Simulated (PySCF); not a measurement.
## CHClF4GeO

The system: CHClF4GeO, a molecule drawn to mimic a surface site (built as: Ge site whose three back bonds go to OH, F, Cl; end group CF3); neutral, singlet. The structure, one conformer, was relaxed in the gas phase by PBE0-D3(BJ)/def2-SVP. No frequency run checks that it is a minimum.

SMILES: [OH][Ge]([F])([Cl])[C](F)(F)F

```tsv
atom	x (Å)	y (Å)	z (Å)
Ge1	0.650	0.459	-0.022
O2	1.638	-0.568	-1.029
F3	1.336	0.496	1.564
Cl4	0.666	2.402	-0.857
C5	-1.210	-0.222	0.197
F6	-1.172	-1.440	0.746
F7	-1.821	-0.320	-0.981
F8	-1.936	0.566	0.982
H9	1.894	-1.397	-0.607
```

Shieldings: GIAO PBE0/pcSseg-1. Shifts are against computed references at the same level: C TMS (σ 184.4 ppm), H TMS (σ 31.27 ppm). Core levels by delta-SCF with SCAN, pcX-2 on the ionised atom and pcseg-1 elsewhere, spin-free X2C (2p3/2 is the spin-free 2p value less a third of a first-order spin-orbit splitting); from the vacuum level, for chosen atoms.

Q: Give the NMR and core-level values of the distinct atoms.

A: 
```tsv
atoms	bonded to	σ (ppm)	δ (ppm)	core level (eV)
Ge1	1 C + 1 Cl + 1 F + 1 O	1319.8	-	-
O2	1 Ge + 1 H	276.1	-	1s 539.46
F3	1 Ge	320.7	-	1s 692.27
Cl4	1 Ge	906.0	-	2p3/2 206.77
C5	3 F + 1 Ge	55.0	129.4	1s 298.44
F6	1 C	247.3	-	1s 694.61
F7	1 C	246.8	-	-
F8	1 C	247.9	-	-
H9	1 O	29.11	2.16	-
```

Values are those of this one static structure; atoms that internal rotation interchanges would show their mean in an NMR spectrum.

Q: By CAM-B3LYP/def2-SVPD (TDDFT singlets, Tamm-Dancoff triplets, ionisation by delta-SCF), where does absorption start, and what does vertical ionisation take?

A: The lowest singlet lies at 7.46 eV (f 0.029), the strongest of the first 6 at 7.73 eV (f 0.120), the lowest triplet at 6.72 eV; vertical ionisation takes 12.25 eV.

Shieldings and excitations lack spin-orbit coupling, which matters at and next to atoms heavier than Zn.

Time and hardware: 3 timed runs behind this (inputs of 9 atoms) took 30 s to 5.5 min of wall time each, on one thread of Arm Neoverse V1. Among them: PBE0/pcSseg-1 NMR shielding, 30 s; TDDFT CAM-B3LYP/def2-SVPD, 5.5 min. The times give a sense of scale, and aren't a controlled comparison. The hosts were shared with other jobs.
